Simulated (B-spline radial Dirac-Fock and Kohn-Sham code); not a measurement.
Method: a relativistic independent-particle model: LDA orbitals of the hole state, radiative multipoles to third order, Auger rates from the Coulomb interaction with a continuum orbital, Dirac-Fock energies. Computed with a radial atomic solver. Free neutral atoms.

Q: Order these holes by natural width, smallest first.
A. Sg K (1s)
B. Ag M5 (3d5/2)
C. Nb K (1s)
D. Ag K (1s)
E. N K (1s)

A: E (0.100 eV), B (0.376 eV), C (4.07 eV), D (6.60 eV), A (162 eV).
